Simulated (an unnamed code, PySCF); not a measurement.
This unnamed-code input computes a CCSD(T)/cc-pVDZ energy:

Unnamed-code input:
```yaml
crystal:
  periodic: [false, false, false]
  atoms:
    - {symbol: C, position_ang: [-0.00057125, -0.00152538, 0.99189986]}
    - {symbol: C, position_ang: [0.00057125, 0.00152538, -0.99189986]}
    - {symbol: H, position_ang: [1.07530683, 0.00252215, 1.13366731]}
    - {symbol: H, position_ang: [-0.54232627, 0.92793247, 1.13415883]}
    - {symbol: H, position_ang: [-0.53493815, -0.93568192, 1.13129715]}
    - {symbol: H, position_ang: [0.53493815, 0.93568192, -1.13129715]}
    - {symbol: H, position_ang: [-1.07530683, -0.00252215, -1.13366731]}
    - {symbol: H, position_ang: [0.54232627, -0.92793247, -1.13415883]}
basis:
  gaussian:
    orbitals: cc-pVDZ
total_charge: 1
magnetization: {spin_polarized: true, initial_magnetization: 1}
correlation: {method: ccsd_t, electrons: outside_noble_gas}
```

Task: Write an input for the same energy in PySCF and say what it gives.

Result: 
```python
from pyscf import gto, scf, mp, cc as ccmod

mol = gto.M(
    atom='''
    C    -0.00057125   -0.00152538    0.99189986
    C     0.00057125    0.00152538   -0.99189986
    H     1.07530683    0.00252215    1.13366731
    H    -0.54232627    0.92793247    1.13415883
    H    -0.53493815   -0.93568192    1.13129715
    H     0.53493815    0.93568192   -1.13129715
    H    -1.07530683   -0.00252215   -1.13366731
    H     0.54232627   -0.92793247   -1.13415883
    ''',
    basis='cc-pvdz',
    charge=1,
    spin=1,
    verbose=4,
)

mf = scf.UHF(mol)
mf.conv_tol = 1e-10
mf.max_cycle = 100
mf.kernel()
mo, _, stable, _ = mf.stability(return_status=True)
if not stable:
    mf.kernel(mf.make_rdm1(mo, mf.mo_occ))
mp2 = mp.MP2(mf, frozen=2).run()
cc = ccmod.CCSD(mf, frozen=2)
cc.max_cycle = 100
cc.kernel()
et = cc.ccsd_t()
print(f'E(CCSD(T)) = {cc.e_tot + et:.9f}')
```
It gives -79.16148 Eh, and the unnamed code -79.16148 Eh, a difference of 0.00 mEh.

It need not be the lowest isomer of its formula.
